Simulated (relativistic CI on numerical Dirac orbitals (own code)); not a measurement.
## Pu XXXVIII: q coefficients

These numbers are calculated, not measured: Dirac-Coulomb-Breit CI, separate exchange-only KLI orbitals for each configuration, derivatives by finite differences, unscaled Slater integrals, QED left out (own radial code, finite nucleus).

Configuration list (outside the closed core [Ar] 3d10): 4s2 4p6 4d10 4f11, 4s2 4p6 4d9 4f12, 4s2 4p6 4d10 4f10 5s, 4s2 4p6 4d8 4f13, 4s2 4p6 4d10 4f9 5s2, 4s2 4p5 4d10 4f12, 4s 4p6 4d10 4f12, 4s2 4p4 4d10 4f13. Levels of other configurations are missing.

With x = (α/α₀)² − 1 an excitation energy changes as ω = ω₀ + qx; K = 2q/ω₀ is the relative enhancement. Terms are leading LS components, so labels can repeat.

Lowest level 4s2 4p6 4d10 4f11 4I°_15/2.

```
                     Level  ω₀ (cm⁻¹)  q (cm⁻¹)        K
 4s2 4p6 4d10 4f11 2G°_9/2      36401     -3171   -0.174
4s2 4p6 4d10 4f11 2H°_11/2      49262      2491    0.101
 4s2 4p6 4d10 4f11 2P°_3/2      58146     -1634  -0.0562
4s2 4p6 4d10 4f11 4I°_13/2      99126     99640     2.01
 4s2 4p6 4d10 4f11 2D°_5/2      99815      8057    0.161
 4s2 4p6 4d10 4f11 2F°_7/2     121285     15050    0.248
 4s2 4p6 4d10 4f11 2H°_9/2     132106    100900     1.53
4s2 4p6 4d10 4f11 4G°_11/2     142044    100000     1.41
 4s2 4p6 4d10 4f11 4F°_7/2     145650     97090     1.33
 4s2 4p6 4d10 4f11 4S°_3/2     150136    100700     1.34
4s2 4p6 4d10 4f11 2K°_15/2     155087     91740     1.18
 4s2 4p6 4d10 4f11 4G°_9/2     166512    101900     1.22
 4s2 4p6 4d10 4f11 2D°_5/2     175195     92790     1.06
 4s2 4p6 4d10 4f11 2P°_1/2     182592    100400      1.1
4s2 4p6 4d10 4f11 2I°_13/2     189764     98940     1.04
4s2 4p6 4d10 4f11 2H°_11/2     198128     96920    0.978
 4s2 4p6 4d10 4f11 4D°_3/2     200850    105200     1.05
 4s2 4p6 4d10 4f11 4D°_7/2     204212    104500     1.02
 4s2 4p6 4d10 4f11 4G°_5/2     204447    106100     1.04
4s2 4p6 4d10 4f11 2L°_17/2     205909     92360    0.897
4s2 4p6 4d10 4f11 4I°_11/2     220029    189600     1.72
 4s2 4p6 4d10 4f11 4I°_9/2     232760    158000     1.36
 4s2 4p6 4d10 4f11 2H°_9/2     245297    147200      1.2
```

At this charge energies of transitions that change n are usually good to better than 1 %, and those within a shell (Δn = 0) to a few per cent. Terms inside the open d or f shell come out too wide with unscaled integrals, by 10 to 20 % near the neutral atom and by less at high charge.
